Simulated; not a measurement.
Consider the substitution at a C–Al bond: `[CH3][AlH][CH]=N` + `[OH][Sn][OH]` → `C[O][Sn][OH]` + `N=[CH][AlH2]`.

Isolated molecules relaxed with PBE0-D4/def2-TZVP; ΔE leaves out vibrations. CBS: MP2 limit from def2 TZ/QZ plus the TZ coupled-cluster correction, frozen cores. Functionals use def2-TZVPP. Elements past krypton have def2 core potentials. For Sn outer-core shells are correlated without core-valence functions, which leaves a few kJ/mol of doubt a bond. One conformer a species, not always the lowest.

```csv
species,LC-ωPBE energy (Eh)
`[CH3][AlH][CH]=N`,-376.85442
`[OH][Sn][OH]`,-366.02266
`C[O][Sn][OH]`,-405.30399
`N=[CH][AlH2]`,-337.53173
```

Question: Work out ΔE.

Answer: ΔE = (-405.30399) + (-337.53173) − (-376.85442) − (-366.02266) = 0.04136 Eh = +108.6 kJ/mol. CCSD(T)/CBS gives +108.8 kJ/mol.

Largest T1 diagnostic among the species: 0.018.

Leaving LDA and LC-ωPBE aside and taking each functional with its dispersion term where it has one, the values, not all of them listed here, spread over 13.4 kJ/mol, from BLYP-D4 to r2SCAN0-D4. In def2-TZVPP, CCSD(T) changes the Hartree–Fock value by +12.9 kJ/mol (the triples alone add +0.6 kJ/mol) and MP2 changes it by +19.6 kJ/mol.

Wall times of runs on species here (5 to 10 atoms): BLYP-D4/def2-TZVPP single point (4 runs), 1.1 to 2.1 s each; PBE0-D4/def2-TZVP vibrational analysis (4 runs), 38 s to 2 min each. They ran on 2 threads of AMD EPYC 7R13 or Arm Neoverse V2 (where recorded). Some hosts were shared with other jobs. The program was a development build.
